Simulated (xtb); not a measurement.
H₄Cl₂Ga₂, charge +1, doublet, at a GFN2-xTB geometry of the parent state (such geometries of metal compounds can be far from the true shape) (a state made from the parent by changing its charge; the spin is typed, not shown lowest); GFN2-xTB run with xtb.

The xtb input:
```
$ xtb mol.xyz --gfn 2 --chrg 1 --uhf 1 --json

# file mol.xyz
8

Ga     1.62823657    -0.00036329    -0.00619101
Ga    -1.62823657     0.00036329     0.00619101
Cl     0.00032830     1.60113949    -0.00761274
H      2.36593194     0.00596088     1.35574437
H      2.35555095    -0.00701433    -1.37369677
Cl    -0.00032830    -1.60113949     0.00761274
H     -2.35555095     0.00701433     1.37369677
H     -2.36593194    -0.00596088    -1.35574437
```

What the program printed (banner, timings and long lists left out):

```
   ID    Z sym.   atoms
    1   31 Ga     1, 2
    2   17 Cl     3, 6
    3    1 H      4, 5, 7, 8

           -------------------------------------------------
          |                Calculation Setup                |
           -------------------------------------------------

           -------------------------------------------------
          |                 G F N 2 - x T B                 |
           -------------------------------------------------

          ...................................................
          :                      SETUP                      :
          :.................................................:
          :  # basis functions                  44          :
          :  # atomic orbitals                  40          :
          :  # shells                           16          :
          :  # electrons                        23          :
          :  max. iterations                   250          :
          :  Hamiltonian                  GFN2-xTB          :
          :  restarted?                      false          :
          :  GBSA solvation                  false          :
          :  PC potential                    false          :
          :  electronic temp.          300.0000000     K    :
          :  accuracy                    1.0000000          :
          :  -> integral cutoff          0.2500000E+02      :
          :  -> integral neglect         0.1000000E-07      :
          :  -> SCF convergence          0.1000000E-05 Eh   :
          :  -> wf. convergence          0.1000000E-03 e    :
          :  Broyden damping             0.4000000          :
          :  net charge                          1          :
          :  unpaired electrons                  1          :
          ...................................................

 iter      E             dE          RMSdq      gap      omega  full diag
   1    -13.1333565 -0.131334E+02  0.127E+01    7.88       0.0  T
   2    -13.1804494 -0.470930E-01  0.828E+00    7.53       1.0  T
   3    -13.1804178  0.316090E-04  0.170E+00    7.41       1.0  T
   4    -13.1817059 -0.128802E-02  0.385E-01    7.50       1.0  T
   5    -13.1817255 -0.196369E-04  0.156E-01    7.46       1.0  T
   6    -13.1817987 -0.732219E-04  0.734E-02    7.48       1.0  T
   7    -13.1818052 -0.645791E-05  0.457E-02    7.48       1.0  T
   8    -13.1818099 -0.474825E-05  0.167E-02    7.48       2.1  T
   9    -13.1818101 -0.204520E-06  0.165E-03    7.48      21.5  T
  10    -13.1818101 -0.295470E-09  0.902E-04    7.48      39.2  T
  11    -13.1818101 -0.772017E-09  0.652E-05    7.48     542.3  T

   *** convergence criteria satisfied after 11 iterations ***

         :::::::::::::::::::::::::::::::::::::::::::::::::::::
         ::                     SUMMARY                     ::
         :::::::::::::::::::::::::::::::::::::::::::::::::::::
         :: total energy             -13.160968761834 Eh    ::
         :: gradient norm              0.016027209265 Eh/a0 ::
         :: HOMO-LUMO gap              7.480822947571 eV    ::
         ::.................................................::
         :: SCC energy               -13.181805864074 Eh    ::
         :: -> isotropic ES            0.133895564238 Eh    ::
         :: -> anisotropic ES         -0.004161585095 Eh    ::
         :: -> anisotropic XC          0.000069775279 Eh    ::
         :: -> dispersion             -0.005871684589 Eh    ::
         :: repulsion energy           0.020837102240 Eh    ::
         :: add. restraining           0.000000000000 Eh    ::
         :: total charge               1.000000000000 e     ::
         :::::::::::::::::::::::::::::::::::::::::::::::::::::

           -------------------------------------------------
          |                Property Printout                |
           -------------------------------------------------

    * Orbital Energies and Occupations

         #    Occupation            Energy/Eh            Energy/eV
[...]
         8        2.0000           -0.6524211             -17.7533
         9        2.0000           -0.6475291             -17.6202
        10        2.0000           -0.6380456             -17.3621
        11        1.9985           -0.6281981             -17.0941
        12        1.0015           -0.6158154             -16.7572 (HOMO)
        13                         -0.3409002              -9.2764 (LUMO)
        14                         -0.3382154              -9.2033
        15                         -0.3258348              -8.8664
        16                         -0.3224921              -8.7755
        17                         -0.2948603              -8.0236
        18                         -0.2914805              -7.9316
        19                         -0.2433061              -6.6207
        20                         -0.2399188              -6.5285
        21                         -0.2212301              -6.0200
        22                         -0.2021718              -5.5014
        23                         -0.2010885              -5.4719
       ...                                ...                  ...
        40                          1.1225032              30.5449
      -------------------------------------------------------------
                  HL-Gap            0.2749152 Eh            7.4808 eV
             Fermi-level           -0.5501823 Eh          -14.9712 eV

     #   Z          covCN         q      C6AA      α(0)
     1  31 Ga       3.532     0.217   213.230    32.747
     2  31 Ga       3.532     0.217   213.230    32.747
     3  17 Cl       1.566     0.036    98.141    15.156
     4   1 H        0.906     0.123     1.589     1.972
     5   1 H        0.906     0.123     1.589     1.972
     6  17 Cl       1.566     0.036    98.141    15.156
     7   1 H        0.906     0.123     1.589     1.972
     8   1 H        0.906     0.123     1.589     1.972

 Mol. C6AA /au·bohr⁶  :       2849.589857
 Mol. C8AA /au·bohr⁸  :     202595.362421
 Mol. α(0) /au        :        103.693837

Wiberg/Mayer (AO) data.
largest (>0.10) Wiberg bond orders for each atom

 ---------------------------------------------------------------------------
     #   Z sym  total        # sym  WBO       # sym  WBO       # sym  WBO
 ---------------------------------------------------------------------------
     1  31 Ga   3.003 --     3 Cl   0.743     6 Cl   0.743     4 H    0.639
                             5 H    0.639     2 Ga   0.131
     2  31 Ga   3.003 --     6 Cl   0.743     3 Cl   0.743     8 H    0.639
                             7 H    0.639     1 Ga   0.131
     3  17 Cl   1.745 --     1 Ga   0.743     2 Ga   0.743
     4   1 H    0.915 --     1 Ga   0.639
     5   1 H    0.915 --     1 Ga   0.639
     6  17 Cl   1.745 --     1 Ga   0.743     2 Ga   0.743
     7   1 H    0.915 --     2 Ga   0.639
     8   1 H    0.915 --     2 Ga   0.639
 ---------------------------------------------------------------------------

Topologies differ in total number of bonds
Writing topology from bond orders to xtbtopo.mol

molecular dipole:
                 x           y           z       tot (Debye)
 q only:       -0.000       0.000       0.000
   full:       -0.000       0.000       0.000       0.000
molecular quadrupole (traceless):
                xx          xy          yy          xz          yz          zz
 q only:       11.952      -0.004      -7.937      -0.061       0.019      -4.015
  q+dip:        8.107      -0.003      -5.768      -0.040       0.016      -2.339
   full:       10.986      -0.003      -4.394      -0.067      -0.010      -6.592

           -------------------------------------------------
          | TOTAL ENERGY              -13.160968761834 Eh   |
          | GRADIENT NORM               0.016027209265 Eh/α |
          | HOMO-LUMO GAP               7.480822947571 eV   |
           -------------------------------------------------

normal termination of xtb
```
